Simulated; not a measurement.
A geometry optimisation was started from the structure below. H8O3Si3 (intended: SMILES O[SiH](O)[Si@H](O)[SiH3]), torsions set: O1-Si2-Si4-Si6 = -120 deg, H7-O1-Si2-Si4 = 120 deg, Si4-Si2-O3-H9 = -120 deg.

```xyz
14

O      0.6465     0.0158     2.5261
Si     0.7117     0.8338     1.0186
O      2.1496     0.3973     0.1895
Si    -1.0628     0.2694    -0.2150
O     -2.0375    -0.8434     0.6546
Si    -0.3589    -0.6796    -2.1082
H      1.4745    -0.5267     2.5522
H      0.7003     2.2865     1.2465
H      2.6051    -0.2401     0.7952
H     -1.8460     1.4735    -0.5297
H     -2.3729    -0.3280     1.4307
H      0.4807     0.2756    -2.8461
H      0.4294    -1.8780    -1.7857
H     -1.5195    -1.0561    -2.9286
```
Charge 0, spin multiplicity 1.

Method: B3LYP (VWN5)/def2-TZVP, restricted.

After 40 energy evaluations the energy has fallen by 19.5 kcal/mol and the intended bonds are there. The end point (C1): very flat minimum (lowest mode 10 cm⁻¹; its symmetry is not resolved). The set torsions now read -108, 47, 172°.

Final geometry:
Distances (Å): O1–Si2 1.657, O1–H7 0.962, Si2–O3 1.655, Si2–Si4 2.370, Si2–H8 1.484, O3–H9 0.962, Si4–O5 1.673, Si4–Si6 2.353, Si4–H10 1.494, O5–H11 0.961, Si6–H12 1.484, Si6–H13 1.484, Si6–H14 1.485; angles (°): Si2–O1–H7 117.9, O1–Si2–O3 113.4, O1–Si2–Si4 110.5, O1–Si2–H8 102.6, O3–Si2–Si4 104.8, O3–Si2–H8 109.8, Si4–Si2–H8 116.0, Si2–O3–H9 118.7, Si2–Si4–O5 109.9, Si2–Si4–Si6 112.8, Si2–Si4–H10 108.7, O5–Si4–Si6 106.1, O5–Si4–H10 110.5, Si6–Si4–H10 108.9, Si4–O5–H11 117.9, Si4–Si6–H12 109.3, Si4–Si6–H13 111.0, Si4–Si6–H14 110.5, H12–Si6–H13 108.9, H12–Si6–H14 108.6, H13–Si6–H14 108.5.

Another start of this set ends 0.80 kcal/mol lower at this level (same bonds; that end against this one: another conformation, O–Si–Si–Si torsions 94/145° against 14/108°; C1). Bonds are judged by distance (1.2 times the sum of covalent radii, 1.32 for bridging hydrogen, 1.5 where pieces are held stiffly; atoms across a flat four-ring of two O, N, S or halogen bridges, and doubly bridged s-block atoms, are not joined).
